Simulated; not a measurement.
Program: an electronic-structure code. Geometries: PBE0-D4/def2-TZVP. ΔE: electronic, gas phase. CCSD(T)/CBS adds triple-zeta CCSD(T) − MP2 to the extrapolated MP2 energy (def2 sets, frozen cores). DFT in def2-TZVPP. For Se outer-core shells are correlated without core-valence functions, which leaves a few kJ/mol of doubt a bond. Scalar relativity is left out up to krypton. One conformer a species, not always the lowest.

`C[Se][SiH3]` + `O[SiH2][SiH](S)Cl` → `O[SiH2][Se][SiH3]` + `C[SiH](S)Cl`  (redistribution)

CCSD(T)/CBS gives -33.3 kcal/mol.

Question: Another level gave -31.4 kcal/mol. Which?
A. PBE0/def2-TZVPP
B. PBE/def2-TZVPP
C. r2SCAN/def2-TZVPP
D. MP2/def2-TZVPP

Answer: A. PBE0 -31.4, r2SCAN -32.7, PBE -29.3, MP2/def2-TZVPP -34.7 kcal/mol.

Largest T1 diagnostic among the species: 0.012.

From PBE to PBE0 (25 % exact exchange), in def2-TZVPP and without D4, ΔE moves by −2.1 kcal/mol.

CCSD(T)/CBS has its own doubt, a few kJ/mol and more with outer-core shells, so smaller differences from it don't rank the levels.

Wall-clock times of runs on species here: PBE0-D4/def2-TZVP vibrational analysis (2 runs), 2.1 to 4 min each. They ran on 2 threads (processor not recorded). Development build of the program.
